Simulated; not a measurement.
Reactions of `C[CH2][Al]([CH3])[Cl]`.

Computed with an electronic-structure code on PBE0-D4/def2-TZVP structures; ΔE is electronic, products minus reactants. CBS: MP2 limit from def2 TZ/QZ plus the TZ coupled-cluster correction, frozen cores. This one scheme is used for every species. Functionals use def2-TZVPP. B3LYP here is the variant with VWN-RPA as its local correlation; programs differ in this. Open shells (•) are unrestricted, without spin–orbit coupling. For Br, Ga outer-core shells are correlated without core-valence functions, which leaves a few kJ/mol of doubt a bond. Scalar relativity is left out up to krypton. One conformer a species, not always the lowest.

```csv
reaction,CCSD(T)/CBS(def2) (kJ/mol)
`C[CH2][Al]([CH3])[Cl]` → `CC(Cl)[CH2][AlH2]`,262
`C[CH2][Al]([CH3])[Cl]` → `C[CH]([AlH2])CCl`,283
`C[CH2][Al]([CH3])[Cl]` → `C[CH2][Al][Cl]`• + `[CH3]`•,361
`C[CH2][Al]([CH3])[Cl]` + HBr → `C[CH2][Al]([Cl])[Br]` + CH₄,-173
`C[CH2][Al]([CH3])[Cl]` + H–F → `C[CH2][Al]([CH3])[F]` + HCl,?
`C[CH2][Al]([CH3])[Cl]` + `[CH3][AlH][BH]S` → `[CH3][Al]([Cl])[BH]S` + `C[CH2][AlH][CH3]`,0
`C[CH2][Al]([CH3])[Cl]` → `[CH3][Al]([CH3])[Cl]` + `[CH2]` (triplet),?
`C[CH2][Al]([CH3])[Cl]` + ethanol → diethyl ether + `[CH3][AlH][Cl]`,61
`C[CH2][Al]([CH3])[Cl]` + `C[O][GaH][Br]` → `C[CH2][Al]([Cl])[Br]` + `C[O][GaH][CH3]`,-23
`C[CH2][Al]([CH3])[Cl]` + H₂ → `[CH3][Al]([CH3])[Cl]` + CH₄,?
```

**Question.** Fill in the missing values. (Estimate.)

**Answer.** Computed: `C[CH2][Al]([CH3])[Cl]` + H–F → `C[CH2][Al]([CH3])[F]` + HCl: -17.2 kJ/mol; `C[CH2][Al]([CH3])[Cl]` → `[CH3][Al]([CH3])[Cl]` + `[CH2]` (triplet): +417.8 kJ/mol; `C[CH2][Al]([CH3])[Cl]` + H₂ → `[CH3][Al]([CH3])[Cl]` + CH₄: -85.4 kJ/mol.

Largest T1 diagnostic: 0.014, for `[CH3][AlH][BH]S`.

Wall times of runs on species here (2 to 15 atoms): PBE0-D4/def2-TZVPP single point (22 runs), 0.05 to 8 s each; PBE0-D4/def2-TZVP vibrational analysis (21 runs), 0.15 s to 5.9 min each. They ran on 2 to 4 threads of various AMD EPYC, Arm Neoverse and Intel Xeon processors (where recorded). Some hosts were shared, and the program was a development build.
